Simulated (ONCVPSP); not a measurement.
# U (Z = 92): ONCV pseudisation with PBE, scalar-relativistic reference atom.

U, optimised norm-conserving Vanderbilt (ONCV), made with ONCVPSP 4.0.1 (PBE, scalar-relativistic). Core [Xe] 4f14 5d10, reference 5f2.5 6s2 6p6 6d1.5 7s2. Waves: 6s+7s: rc 2.45 bohr, ncon 4, nbas 8, qcut 4.7 1/bohr, 3 projectors, debl 0.3 Ha; 6p: rc 3.15 bohr, ncon 3, nbas 8, qcut 4.3 1/bohr, 3 projectors, debl 2.9 Ha; 6d: rc 4.00 bohr, ncon 3, nbas 8, qcut 3.3 1/bohr, 2 projectors, debl 1.9 Ha; 5f: rc 1.80 bohr, ncon 4, nbas 8, qcut 9.1 1/bohr, local. Local part: the f channel. Core correction: Teter function fitted to the true core (icmod 2), fcfact 0.4.

All-electron outer shells of the reference configuration (PBE, scalar-relativistic, ld1.x):

```csv
shell,level (eV),outermost node (bohr),outermost maximum (bohr)
5d,-101.06,0.43,0.79
6s,-49.23,0.78,1.34
6p,-24.27,0.89,1.61
5f,-4.80,0.44,1.05
7s,-4.42,1.74,3.42
6d,-2.71,1.07,2.35
```

Question: Estimate the cutoffs (Ha) at which the residual kinetic energy of the hardest occupied pseudo-wave falls to 1 and 0.1 mHa per electron.

Answer: 34 Ha and 38 Ha.

Question: What does a ghost test show?

Answer: Ghosts flagged at negative energy: s at -38.0 eV; GHOST(+) flagged for d at 11.4 eV, p at 105.3 eV. A true bound ghost makes a file unfit for plane-wave use.

Question: Which valence shell sets the plane-wave cutoff?

Answer: 5f: 34 Ha for 1 mHa per electron, against 8 Ha for 6s.

Question: Tests: 5f3 6s2 6p6 6d1 7s2; 5f3 6s2 6p6 6d1 7s1; 5f3 6s2 6p6 6d1 7s0; 5f3 6s2 6p6 6d1 7s0 7p1. Which has the largest error in its energy relative to the reference configuration, and how large is it?

Answer: 5f3 6s2 6p6 6d1 7s2, with -36 meV (all-electron minus pseudo) on -0.80 eV.

The ONCVPSP run behind this needed 12 s on one thread (processor not recorded).
